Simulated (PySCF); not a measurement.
**Computed structure and properties of Bi(CH3)2Br3**

System: Bi(CH3)2Br3 (singlet); start: template (D3h). Method: PySCF 2.14.0, RKS PBE0, Bi def2-SVP with ECP60, C def2-SVP, H def2-SVP, Br def2-SVP; non-relativistic Hamiltonian with scalar-relativistic core potentials where named; density fitting; no spin-orbit coupling.

Input of the relaxation:

```python
mol = gto.M(atom='''
Bi    -0.00000     0.00000     0.00000
C      0.00000    -0.00000     2.29900
H     -1.02768    -0.00001     2.66230
H      0.51384    -0.88999     2.66230
H      0.51383     0.89000     2.66230
C     -0.00000     0.00000    -2.29900
H     -1.02768    -0.00001    -2.66230
H      0.51383     0.89000    -2.66230
H      0.51384    -0.88999    -2.66230
Br     2.62258     0.00002    -0.00000
Br    -1.31131     2.27121     0.00000
Br    -1.31127    -2.27123    -0.00000''',
    basis={'Bi': 'def2-SVP', 'C': 'def2-SVP', 'H': 'def2-SVP', 'Br': 'def2-SVP'},
    ecp={'Bi': 'def2-SVP'},
    charge=0, spin=0)
mf = dft.RKS(mol, xc='PBE0')
mf.grids.atom_grid = (50, 194)
mf = mf.density_fit()  # fitting sets: Bi def2-universal-JKFIT, C def2-universal-JKFIT, H def2-universal-JKFIT, Br def2-universal-JKFIT
mf.conv_tol = 1e-08; mf.max_cycle = 55
mf.kernel(dm0)  # dm0: converged density of the start geometry
# quasi-Newton relaxation in Cartesian coordinates to a largest gradient under 0.00045 Eh/bohr, steps kept in the point group
```

Run from Python with OMP_NUM_THREADS=4; the lines above give its settings. Where DIIS fails, smearing, a level shift and second-order steps follow.
It took 82 s on 4 threads of Intel(R) Xeon(R) 6975P-C (Granite Rapids) (shared host), from the converged density of the start.

Course of the relaxation:

```tsv
step	energy above end (eV)	largest force component within the symmetry (eV/Å)
0	0.2097	0.518
1	0.0573	0.264
2	0.0070	0.128
3	0.0022	0.069
4	0.0009	0.046
5	0.0002	0.011
6	0.0000	0.002
```

Relaxed geometry (D3h):

```xyz
12

Bi    0.0000    0.0000    0.0000
C     0.0000    0.0000    2.2457
H    -1.0608    0.0000    2.5203
H     0.5304   -0.9186    2.5203
H     0.5304    0.9186    2.5203
C     0.0000    0.0000   -2.2457
H    -1.0608    0.0000   -2.5203
H     0.5304    0.9186   -2.5203
H     0.5304   -0.9186   -2.5203
Br    2.6814    0.0000    0.0000
Br   -1.3407    2.3221    0.0000
Br   -1.3407   -2.3221    0.0000
```

| contact | Å |
| --- | --- |
| Bi1–C2 (CH3) | 2.246 |
| Bi1–C6 (CH3) | 2.246 |
| Bi1–Br10 (Br) | 2.681 |
| Bi1–Br11 (Br) | 2.681 |
| Bi1–Br12 (Br) | 2.681 |

On the finer grid (75, 302):

* HOMO: -7.83 eV
* LUMO: -3.67 eV
* Dipole about the centre of mass: 0.00 D
* Set of Mulliken populations of Bi1 outside the core potential: s 3.68, p 8.14, d 10.36
* D3(BJ) dispersion energy (not in the energies): -0.438 eV

| atom | Mulliken (e) | Löwdin (e) | spin (e) |
| --- | --- | --- | --- |
| Bi1 | 0.81 | 0.68 | 0.00 |
| C2 | -0.25 | -0.13 | 0.00 |
| H3 | 0.13 | 0.06 | 0.00 |
| H4 | 0.13 | 0.06 | 0.00 |
| H5 | 0.13 | 0.06 | 0.00 |
| C6 | -0.25 | -0.13 | 0.00 |
| H7 | 0.13 | 0.06 | 0.00 |
| H8 | 0.13 | 0.06 | 0.00 |
| H9 | 0.13 | 0.06 | 0.00 |
| Br10 | -0.36 | -0.25 | 0.00 |
| Br11 | -0.36 | -0.25 | 0.00 |
| Br12 | -0.36 | -0.25 | 0.00 |

No frequency check is given for this geometry.

Taking off one CH3 (charge -1, singlet; the rest: singlet) in vacuum, both parts rigid, costs 12.07 eV; the small basis without counterpoise inflates it. Most of it is the attraction of opposite charges; other ways to part are cheaper, and one spin state was tried for the rest.

Rigid scan of CH3 along the line from its metal:

distance to C2 (Å), energy (eV) and a bar:
```
     1.95      0.780 ##########
     2.05      0.296 ####
     2.15      0.064 #
     2.25      0.000 
     2.35      0.048 #
     2.45      0.166 ##
     2.65      0.514 #######
     2.95      1.100 ##############
     3.35      1.759 #######################
     3.85      2.304 ##############################
```

Taking off one Br (charge -1, singlet; the rest: singlet) in vacuum, both parts rigid, costs 7.38 eV; the small basis without counterpoise inflates it. Most of it is the attraction of opposite charges; other ways to part are cheaper, and one spin state was tried for the rest.

Rigid scan of Br along the line from its metal:

distance to Br10 (Å), energy (eV) and a bar:
```
     2.38      0.553 #######
     2.48      0.207 ###
     2.58      0.040 #
     2.68      0.000 
     2.78      0.045 #
     2.88      0.150 ##
     3.08      0.458 ######
     3.38      1.008 #############
     3.78      1.692 ######################
     4.28      2.347 ##############################
```

One start shape was tried, so this needn't be the lowest isomer.
